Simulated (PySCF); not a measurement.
CH2N, charge -1, singlet, geometry from GFN2-xTB (a state made from the parent by changing its charge) (in this run its highest filled SCF level lies above zero, so its values depend strongly on the basis, on diffuse functions most of all); DF-B3LYP/def2-TZVPD (PySCF).

The PySCF input:
```python
from pyscf import gto, scf, dft
import numpy

mol = gto.Mole()
mol.atom = '''
    C    -0.451837    0.100928    0.017908
    N     0.720655   -0.160975   -0.028562
    H    -1.371375   -0.663514    0.092510
    H    -0.962186    1.184769   -0.000023
'''
mol.basis = 'def2-tzvpd'
mol.charge = -1
mol.spin = 0
mol.verbose = 4
mol.cart = True
mol.build()
print('smallest overlap eigenvalue', numpy.linalg.eigvalsh(mol.intor('int1e_ovlp'))[0])

mf = dft.RKS(mol)
mf.xc = 'b3lyp'
mf = mf.density_fit(auxbasis='def2-universal-jkfit')
mf.kernel()
mf.analyze()
```

The log (banner, timings and long lists left out):

```
PySCF version 2.14.0

[INPUT] verbose = 4
[INPUT] num. atoms = 4
[INPUT] num. electrons = 16
[INPUT] charge = -1
[INPUT] spin (= nelec alpha-beta = 2S) = 0
[INPUT] symmetry False subgroup None
[INPUT] Mole.unit = angstrom
[INPUT] Cartesian GTO integrals (6d 10f)
[INPUT] Symbol           X                Y                Z      unit          X                Y                Z       unit  Magmom
[INPUT]  1 C     -0.451837000000   0.100928000000   0.017908000000 AA   -0.853848182945   0.190726278300   0.033841215439 Bohr   0.0
[INPUT]  2 N      0.720655000000  -0.160975000000  -0.028562000000 AA    1.361840580298  -0.304198662902  -0.053974357570 Bohr   0.0
[INPUT]  3 H     -1.371375000000  -0.663514000000   0.092510000000 AA   -2.591523164075  -1.253859739815   0.174818563784 Bohr   0.0
[INPUT]  4 H     -0.962186000000   1.184769000000  -0.000023000000 AA   -1.818268020891   2.238888930875  -0.000043463701 Bohr   0.0

nuclear repulsion = 27.5031792307848
number of shells = 36
number of NR pGTOs = 138
number of NR cGTOs = 104
basis = def2-tzvpd
ecp = {}
smallest overlap eigenvalue 5.973936571709784e-05

******** <class 'pyscf.df.df_jk.DFRKS'> ********
method = DFRKS
initial guess = minao
damping factor = 0
level_shift factor = 0
DIIS = <class 'pyscf.scf.diis.CDIIS'>
diis_start_cycle = 1
diis_space = 8
diis_damp = 0
SCF conv_tol = 1e-09
SCF conv_tol_grad = None
SCF max_cycles = 50
direct_scf = False
XC library pyscf.dft.libxc version 7.1.2
    S. Lehtola, C. Steigemann, M. J. T. Oliveira, and M. A. L. Marques,  SoftwareX 7, 1–5 (2018)
XC functionals = b3lyp
    P. J. Stephens, F. J. Devlin, C. F. Chabalowski, and M. J. Frisch,  J. Phys. Chem. 98, 11623 (1994)
radial grids:
    Treutler-Ahlrichs [JCP 102, 346 (1995); DOI:10.1063/1.469408] (M4) radial grids

becke partition: Becke, JCP 88, 2547 (1988); DOI:10.1063/1.454033
pruning grids: <function nwchem_prune>
grids dens level: 3
symmetrized grids: False
atomic radii adjust function: <function treutler_atomic_radii_adjust>
small_rho_cutoff = 0
Set gradient conv threshold to 3.16228e-05
Initial guess from minao.
tot grids = 47640
******** <class 'pyscf.df.df.DF'> ********
auxbasis = def2-universal-jkfit
init E= -94.0334713507308
  HOMO = -0.219533441541595  LUMO = -0.0617183722127574  gap/eV = 4.29437
cycle= 1 E= -93.9050864474404  delta_E= 0.128  |g|= 0.678  |ddm|= 1.51
  HOMO = 0.168767826656863  LUMO = 0.205192387907886  gap/eV = 0.99116
cycle= 2 E= -92.4283117348482  delta_E= 1.48  |g|= 1.95  |ddm|=  174
  HOMO = 0.0345948840989756  LUMO = 0.147813462726772  gap/eV = 3.08083
cycle= 3 E= -94.0256152902115  delta_E= -1.6  |g|= 0.188  |ddm|=  174
  HOMO = 0.060972548187701  LUMO = 0.155094317804053  gap/eV = 2.56118
cycle= 4 E= -94.0351102905098  delta_E= -0.0095  |g|= 0.0965  |ddm|= 2.46
  HOMO = 0.0664583309866753  LUMO = 0.159082404390279  gap/eV = 2.52043
cycle= 5 E= -94.0372348061659  delta_E= -0.00212  |g|= 0.0235  |ddm|= 0.901
  HOMO = 0.0631808102447469  LUMO = 0.158965959515871  gap/eV = 2.60645
cycle= 6 E= -94.0373834499042  delta_E= -0.000149  |g|= 0.00279  |ddm|= 0.118
  HOMO = 0.0623989796880231  LUMO = 0.158657626430598  gap/eV = 2.61933
cycle= 7 E= -94.037385534155  delta_E= -2.08e-06  |g|= 0.000805  |ddm|= 0.038
  HOMO = 0.0623201767932233  LUMO = 0.158624633820015  gap/eV = 2.62058
cycle= 8 E= -94.037385708734  delta_E= -1.75e-07  |g|= 0.000191  |ddm|= 0.0226
  HOMO = 0.0622792039935227  LUMO = 0.158613943213799  gap/eV = 2.62140
cycle= 9 E= -94.0373857194984  delta_E= -1.08e-08  |g|= 9.86e-06  |ddm|= 0.00192
  HOMO = 0.0622788186671528  LUMO = 0.158613171667962  gap/eV = 2.62139
cycle= 10 E= -94.0373857195294  delta_E= -3.1e-11  |g|= 1.07e-06  |ddm|= 2.71e-05
  HOMO = 0.0622789496505103  LUMO = 0.15861331231485  gap/eV = 2.62139
Extra cycle  E= -94.0373857195296  delta_E= -1.71e-13  |g|= 1.25e-06  |ddm|= 8.31e-06
converged SCF energy = -94.0373857195296
**** SCF Summaries ****
Total Energy =                         -94.037385719529610
Nuclear Repulsion Energy =              27.503179230784792
One-electron Energy =                 -185.011479740816782
Two-electron Energy =                   63.470914790502384
Two-electron Coulomb Energy =           76.670314071149789
DFT Exchange-Correlation Energy =      -13.199399280647405
HOMO-LUMO gap [eV] =                     2.621391529450032
**** MO energy ****
MO #1   energy= -14.0148262214713  occ= 2
MO #2   energy= -9.96358841157173  occ= 2
MO #3   energy= -0.613570937977505 occ= 2
MO #4   energy= -0.313605369220523 occ= 2
MO #5   energy= -0.178075563239277 occ= 2
MO #6   energy= -0.0918854475957023 occ= 2
MO #7   energy= -0.0762162940630944 occ= 2
MO #8   energy= 0.0622789496505103 occ= 2
MO #9   energy= 0.15861331231485   occ= 0
MO #10  energy= 0.223256734023594  occ= 0
MO #11  energy= 0.236804342867634  occ= 0
MO #12  energy= 0.244378593923131  occ= 0
MO #13  energy= 0.278884811064245  occ= 0
MO #14  energy= 0.313681541854097  occ= 0
MO #15  energy= 0.33403605922291   occ= 0
MO #16  energy= 0.353013053818002  occ= 0
 ** Mulliken pop on meta-lowdin orthogonal AOs  **
 ** Mulliken pop  **
 ** Mulliken atomic charges  **
charge of    0C =     -0.17840
charge of    1N =     -0.62828
charge of    2H =     -0.09663
charge of    3H =     -0.09670

WARN: System has nonzero charge -1; the dipole moment is origin-dependent.
Location of origin: [0. 0. 0.]

Dipole moment(X, Y, Z, Debye): -1.36856,  0.30569,  0.05424
```
